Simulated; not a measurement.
Reactions of `CN([SiH2]O)[SiH2]F`.

Isolated molecules relaxed with PBE0-D4/def2-TZVP; ΔE leaves out vibrations. CBS: MP2 limit from def2 TZ/QZ plus the TZ coupled-cluster correction, frozen cores. This one scheme is used for every species, atoms too. DFT in def2-TZVPP. No spin–orbit coupling; open shells (•) take unrestricted orbitals. Spin–orbit coupling would lower the free atoms: a little for C, F, O, Si. One conformer a species, not always the lowest.

```tsv
reaction	CCSD(T)/CBS(def2) (kcal/mol)
`CN([SiH2]O)[SiH2]F` + `O[SiH](O)C[SiH](O)Cl` → `O[SiH2]C[SiH](O)Cl` + `CN([SiH2]F)[SiH](O)O`	2.7
`CN([SiH2]O)[SiH2]F` → C• + F• + 8 H• + N• + O• + 2 Si•	1237.3
`CN([SiH2]O)[SiH2]F` → `C[N][SiH2]F`• + `O[SiH2]`•	118.0
`CN([SiH2]O)[SiH2]F` + H₂O → `CN([SiH2]O)[SiH2]O` + H–F	12.7
`CN([SiH2]O)[SiH2]F` + HCl → `CN([SiH2]O)[SiH2]Cl` + H–F	?
`CN([SiH2]O)[SiH2]F` → `CN[SiH2]F` + `O[SiH]`	61.7
`CN([SiH2]O)[SiH2]F` → `CN[SiH2]O` + `F[SiH]`	68.1
`CN([SiH2]O)[SiH2]F` + `OCF` → `FCO[SiH2]F` + `CN[SiH2]O`	?
`CN([SiH2]O)[SiH2]F` + H₂ → `CN([SiH3])[SiH2]O` + H–F	?
`CN([SiH2]O)[SiH2]F` + `O[SiH](O)O` → `O[SiH2]O[SiH](O)O` + `CN[SiH2]F`	-14.0
```

Task: Fill in the missing values. (Estimate.)

Result: The calculation gave: `CN([SiH2]O)[SiH2]F` + HCl → `CN([SiH2]O)[SiH2]Cl` + H–F: +11.3 kcal/mol; `CN([SiH2]O)[SiH2]F` + `OCF` → `FCO[SiH2]F` + `CN[SiH2]O`: -5.4 kcal/mol; `CN([SiH2]O)[SiH2]F` + H₂ → `CN([SiH3])[SiH2]O` + H–F: +32.6 kcal/mol.

Largest T1 diagnostic: 0.016, for `O[SiH]`.

Wall-clock times of runs on species here (2 to 15 atoms): PBE0-D4/def2-TZVPP single point (21 runs), 0.05 to 16 s each on 2 to 4 threads, plus one NVIDIA H100 GPU for 8 of the runs; PBE0-D4/def2-TZVP relaxation (21 runs), 0.15 s to 4.3 min each on 2 to 4 threads, plus one NVIDIA H100 GPU for 8 of the runs. They ran on various AMD EPYC and Arm Neoverse processors (where recorded). Some hosts and some GPUs were shared, and the program was a development build.
